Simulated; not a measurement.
A made-up structure of CH$_{3}$OSSi (charge -1), singlet:

```tsv
atom	x (Å)	y (Å)	z (Å)
O1	-1.4102	0.3503	-0.5828
C2	1.1888	0.4158	0.3896
Si3	-0.2156	-0.2858	-0.6956
S4	-0.0462	-1.7798	-2.2464
H5	-1.3254	0.9060	0.2067
H6	0.5296	0.7558	1.1468
H7	1.4922	-0.4819	0.8647
```

It is relaxed with PBE-D4/def2-SVPD and then PBE0-D4/def2-TZVPD. Atoms count as bonded within 1.22 times the sum of their covalent radii (H–H: 0.88 Å). The end point is not checked to be a true minimum.

(1) Does its bonding change? (A judgement: the text doesn't fix the answer.)

## Answers

(1) The calculation gives: No: no bond forms or breaks.

Where it ends: The first stage lowers the energy by 4.09 eV in 9 steps. It ends as CH₃OSSi ([CH2][Si]([OH])[S]), total charge -1:
```json
{"atom": "O1", "x (Å)": "-1.5734", "y (Å)": "0.4604", "z (Å)": "-0.6747"}
{"atom": "C2", "x (Å)": "0.9247", "y (Å)": "0.0610", "z (Å)": "0.5749"}
{"atom": "Si3", "x (Å)": "-0.1370", "y (Å)": "-0.4051", "z (Å)": "-0.7012"}
{"atom": "S4", "x (Å)": "-0.0067", "y (Å)": "-1.7432", "z (Å)": "-2.1788"}
{"atom": "H5", "x (Å)": "-1.5601", "y (Å)": "1.0789", "z (Å)": "0.0606"}
{"atom": "H6", "x (Å)": "0.6685", "y (Å)": "0.8297", "z (Å)": "1.3003"}
{"atom": "H7", "x (Å)": "1.8972", "y (Å)": "-0.4013", "z (Å)": "0.7018"}
```

Labels in which every atom is bracketed show which atoms are joined, not bond orders.

For scale, one of the runs: PBE0-D4/def2-TZVPD relaxation, 193 basis functions, launched by `dft run in.yaml --threads 2 --pin off --events-out ev --progress --plain --max-ram 4352MiB`. The run took about 42 s on 2 CPU threads of an Arm Neoverse V2 (shared host).
